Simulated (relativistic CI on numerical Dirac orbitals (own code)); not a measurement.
## Fm84+: q coefficients and field-shift factors

Method of calculation: Dirac-Coulomb-Breit CI, KLI orbitals optimised for each configuration, derivatives by finite differences, unscaled Slater integrals, QED left out (own radial code, finite nucleus).

CI space (outside the closed core [Ne]): 3s2.3p4, 3s2.3p3.3d, 3s.3p5, 3s2.3p2.3d2, 3p6, 3s.3p4.3d, 3p4.3d2, 3s.3p3.3d2. Levels of other configurations are missing.

With x = (α/α₀)² − 1 an excitation energy changes as ω = ω₀ + qx; K = 2q/ω₀ is the relative enhancement. Terms are leading LS components, so labels can repeat. The field-shift factor is F = δν/δ⟨r²⟩ for the transition from the lowest level.

Lowest level 3s2.3p4 3P_2.

| Level | ω₀ (cm⁻¹) | q (cm⁻¹) | K | F (GHz/fm²) |
| --- | --- | --- | --- | --- |
| 3s2.3p4 1S_0 | 239948 | 24760 | 0.206 | 23.3 |
| 3s2.3p3.3d 3D°_2 | 2844583 | 297000 | 0.209 | 246 |
| 3s2.3p3.3d 3F°_3 | 2951914 | 291200 | 0.197 | 260 |
| 3s2.3p3.3d 3D°_1 | 2956810 | 311100 | 0.21 | 216 |
| 3s2.3p3.3d 3P°_0 | 2957407 | 323700 | 0.219 | 241 |
| 3s2.3p3.3d 3F°_4 | 5470885 | 2.987e+06 | 1.09 | 576 |
| 3s2.3p3.3d 3D°_2 | 5584607 | 3.027e+06 | 1.08 | 479 |
| 3s2.3p3.3d 3D°_3 | 5792073 | 3.026e+06 | 1.04 | 539 |
| 3s2.3p2.3d2 3F_2 | 5795968 | 619300 | 0.214 | 458 |
| 3s2.3p3.3d 3D°_1 | 5936128 | 3.048e+06 | 1.03 | 546 |
| 3s2.3p2.3d2 3P_0 | 6115218 | 663600 | 0.217 | 465 |
| 3s2.3p2.3d2 3F_3 | 8496594 | 3.337e+06 | 0.785 | 740 |
| 3s2.3p2.3d2 3P_2 | 8628796 | 3.339e+06 | 0.774 | 744 |

At this charge energies of transitions that change n are usually good to better than 1 %, and those within a shell (Δn = 0) to a few per cent.
